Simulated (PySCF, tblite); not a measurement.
C₅H₇N₃.
Atom-mapped SMILES: `[CH2:1]=[CH:2][n:3]1[cH:4][n:5][n:6][c:7]1[CH3:8]` (hydrogens: H9, H10 on C1; H11 on C2; H12 on C4; H13, H14, H15 on C8)

Cartesian coordinates in Å at the GFN2-xTB level; atoms count from 1:
```xyz
15
C5H7N3 angstrom
C     -2.2104   -1.0830   -0.1198
C     -0.9006   -0.8961   -0.0779
N     -0.2733    0.3392    0.0101
C     -0.8200    1.5961    0.0676
N      0.1064    2.4944    0.1442
N      1.2972    1.8634    0.1399
C      1.0844    0.5854    0.0607
C      2.1293   -0.4620    0.0279
H     -2.6165   -2.0752   -0.1882
H     -2.9167   -0.2726   -0.0892
H     -0.2092   -1.7267   -0.1098
H     -1.8693    1.8002    0.0517
H      3.0987    0.0234    0.0842
H      2.0226   -1.1418    0.8732
H      2.0731   -1.0367   -0.8965
```

Method used: PBE0/def2-SVPD in PySCF (dipole) on a GFN2-xTB geometry, gas phase.

Take the most abundant isotopes and a rigid rotor. The values belong to one conformer with, in the numbering `[CH2:1]=[CH:2][n:3]1[cH:4][n:5][n:6][c:7]1[CH3:8]`, C1–C2–N3–C4 0°.

Q: What are A, B and C (cm⁻¹)?

A: Ia = 143.45, Ib = 247.41, Ic = 387.69 u·Å²; 505379 MHz·u·Å²/I gives 3523, 2043 and 1304 MHz, that is A = 0.11751, B = 0.06814, C = 0.04348 cm⁻¹.

Q: Classify the top.

A: An asymmetric top. Ray's parameter κ = (2B − A − C)/(A − C) = -0.334; −1 is the prolate and +1 the oblate limit.

Q: What does the inertial defect say?

A: Not planar: Δ = Ic − Ia − Ib = -3.17 u·Å². For a rigid frame Δ = −2 Σ m c², so Σ m c² = 1.59 u·Å² lies off the ab plane, practically all of it from hydrogen. The atom farthest from that plane is 0.89 Å away.

Q: Give the other two planar moments, Paa and Pbb, and the rms extents of the mass along the axes.

A: Paa = Σ m a² = (Ib + Ic − Ia)/2 = 245.82 and Pbb = Σ m b² = (Ia + Ic − Ib)/2 = 141.87 u·Å². With the mass M = 109.06 u, the rms extents √(P/M) along a, b and c are 1.50, 1.14, 0.12 Å.

Q: Which types of transition are allowed, and where do some lines up to J = 3 fall?

A: The dipole components are |μa| = 4.53 D, |μb| = 2.84 D, |μc| = 0.00 D; the mirror of this Cs structure is the ab plane, so μc vanishes by symmetry and there are no c-type lines. Intensities carry the squares of the components, which stand as 1.00 : 0.39 (a : b). Some lines, for components of 0.1 D or more:

| type | branch | J(Ka,Kc) | MHz | lower level (cm⁻¹) |
| --- | --- | --- | --- | --- |
| a | Q | 3(2,1) ← 3(2,2) | 978 | 0.917 |
| a | Q | 2(1,1) ← 2(1,2) | 2217 | 0.360 |
| b | Q | 2(1,1) ← 2(0,2) | 3174 | 0.328 |
| a | R | 1(0,1) ← 0(0,0) | 3346 | 0.000 |
| b | Q | 3(2,1) ← 3(1,2) | 4471 | 0.800 |
| b | Q | 2(2,0) ← 2(1,1) | 4656 | 0.434 |
| b | Q | 3(1,2) ← 3(0,3) | 4885 | 0.637 |
| b | R | 3(1,2) ← 2(2,1) | 6546 | 0.582 |
| b | Q | 2(2,1) ← 2(1,2) | 6658 | 0.360 |
| b | R | 3(0,3) ← 2(1,2) | 8319 | 0.360 |
| a | R | 3(1,3) ← 2(1,2) | 8811 | 0.360 |
| b | R | 3(1,3) ← 2(0,2) | 9767 | 0.328 |
| a | R | 3(2,2) ← 2(2,1) | 10039 | 0.582 |
| a | R | 3(1,2) ← 2(1,1) | 10987 | 0.434 |
| b | R | 2(2,0) ← 1(1,1) | 12827 | 0.161 |
| b | R | 3(2,2) ← 2(1,1) | 14480 | 0.434 |
| b | R | 3(3,0) ← 2(2,1) | 19449 | 0.582 |

Q: Estimate the classical rotational partition function at 10 K, 100 K and 200 K.

A: Point group Cs, symmetry number σ = 1; q = (√π/σ)·√((kT/h)³/(ABC)), k/h = 20836.6 MHz/K: 1740 at 10 K, 55000 at 100 K, 156000 at 200 K.

Its GFN2-xTB frequencies are all real (lowest 52 cm⁻¹). Constants of a rigid frame at the computed geometry: no zero-point averaging, no centrifugal distortion. A rigid rotor knows nothing of internal rotation, which can split or shift real lines. Quadrupole hyperfine structure (14N) is left out.

Wall-clock times with 15 atoms in the input: TDDFT PBE0/def2-SVPD in PySCF, 33 s on one thread of Arm Neoverse V1. The hosts were shared with other jobs, which can slow a run.
